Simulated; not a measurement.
The numbers below are computed, except where a source is named.
Problem. Fl0.875+, 113.125 electrons, occupied as [Rn] 5f14 6d(3/2: 4, 5/2: 5.125) 7s2 7p2 (fractional occupations, a model configuration). Code: a radial shooting solver on a logarithmic mesh with Libxc functionals. Model: Dirac Kohn-Sham, PBE, spin-unpolarised, spherical densities, finite nucleus; open shells fill j = l - 1/2 first; Fermi nuclear charge, rms radius 6.1 fm (estimated from 0.836 A^(1/3) + 0.57 fm).

Spin-orbit splittings of the eigenvalues, e(l+1/2) - e(l-1/2), with zeta = 2 splitting/(2l+1) and mean radii in bohr:

shell   occ.  splitting (eV)  zeta (eV)  <r> j=l-1/2  <r> j=l+1/2
2p         6           12010       8009      0.02992      0.04369
3p         6            2913       1942      0.09524       0.1198
3d        10               ?          ?       0.1020       0.1085
4p         6           834.7      556.5       0.2170       0.2615
4d        10           132.0      52.82       0.2527       0.2643
4f        14           39.07      11.16       0.2434       0.2488
5p         6           241.9      161.2       0.4437       0.5302
5d        10           33.80      13.52       0.5583       0.5836
5f        14           7.374      2.107       0.6664       0.6821
6p         6           52.76      35.17       0.9390        1.163
6d     9.125           4.450      1.780        1.468        1.574
7p         2           5.075      3.383        2.550        3.446

Estimate the 3d splitting.

Solution. 485.8 eV (zeta = 194.3 eV).

Timing: the calculation behind this took 0.23 s of wall time on one thread (processor not recorded).
